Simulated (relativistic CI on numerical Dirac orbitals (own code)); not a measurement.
## One change at a time: Og¹¹⁷⁺

Base calculation: Dirac-Coulomb-Breit CI, orbitals from a KLI potential per configuration, model QED (radiative potential, 1s self-energy scaled to tabulated hydrogen-like ionisation energies up to Z = 110 and extrapolated).

Configurations in the expansion: 1s, 2s, 2p, 3s, 3p, 3d, 4s, 4p, 4d, 4f, 5s, 5p, 5d, 5f, 5g, 6s, 6p, 6d. Levels of other configurations are missing.

Variants: (1) QED terms removed; (2) non-relativistic limit. Shifts of the energy above 1s ²S1/2, in eV, for the lowest level and the first level of each name with at least 55 % of one term (blank where a level changes its place among those of its configuration and J or its character, or is not in the variant):

| Level | Base | Δ(1) | Δ(2) |
| --- | --- | --- | --- |
| 1s ²S1/2 | 0 | 0 | 0 |
| 2p ²P°1/2 | 180154 | +549 | -38116 |
| 2s ²S1/2 | 180881 | +471 | -38837 |
| 2p ²P°3/2 | 197317 | +570 | -55279 |
| 3p ²P°1/2 | 219479 | +595 | -51129 |
| 3s ²S1/2 | 219685 | +570 | -51334 |
| 3d ²D3/2 | 224569 | +607 | -56219 |
| 3p ²P°3/2 | 224579 | +597 | -56230 |
| 3d ²D5/2 | 225566 | +605 | -57216 |
| 4p ²P°1/2 | 232377 | +603 | -54818 |
| 4s ²S1/2 | 232459 | +593 | -54899 |
| 4d ²D3/2 | 234464 | +607 | -56905 |
| 4p ²P°3/2 | 234468 | +603 | -56909 |
| 4f ²F°5/2 | 234890 | +608 | -57331 |

Run times: 3 timed runs behind this needed 0.22 to 1.8 s of wall time each, on one thread (processor not recorded).
